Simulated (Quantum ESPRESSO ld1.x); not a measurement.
The numbers below are computed, except where a source is named.
The protactinium ion Pa+, configuration [Rn] 5f3 7s1 (not the ground configuration). Level of theory: scalar-relativistic Kohn-Sham, LDA (Slater exchange, Perdew-Wang correlation), spin-polarised, spherical densities, point nucleus; open shells are filled with parallel spins first (ld1.x of Quantum ESPRESSO 7.5).

Unscreened Slater integrals over Kohn-Sham orbitals (cm^-1). They are taken over the spin-up orbitals.

| integral | value |
|---|---|
| F0(5f,5f) | 119600 |
| F2(5f,5f) | 56436 |
| F4(5f,5f) | 35870 |
| F6(5f,5f) | 25992 |
| F0(5f,7s) | 62706 |
| G3(5f,7s) | 6532.5 |
| F0(5f,6p) | 109420 |
| F2(5f,6p) | 51303 |
| G2(5f,6p) | 39625 |
| G4(5f,6p) | 28062 |
| F0(5f,6s) | 123880 |
| G3(5f,6s) | 41764 |
| F0(7s,7s) | 51105 |
| F0(7s,6p) | 62112 |
| G1(7s,6p) | 6599.2 |
| F0(7s,6s) | 63678 |
| G0(7s,6s) | 2694.5 |
| F0(6p,6p) | 104590 |
| F2(6p,6p) | 56970 |
| F0(6p,6s) | 114670 |
| G1(6p,6s) | 71046 |
| F0(6s,6s) | 129820 |

Derived for the open shells (J is the average intra-shell exchange parameter used in DFT+U). 5f: F4/F2 = 0.636, F6/F2 = 0.461, J = (286 F2 + 195 F4 + 250 F6)/6435 = 4605 cm^-1.

Time and hardware: the calculation behind this took 1.1 s (wall time) on one thread (processor not recorded).
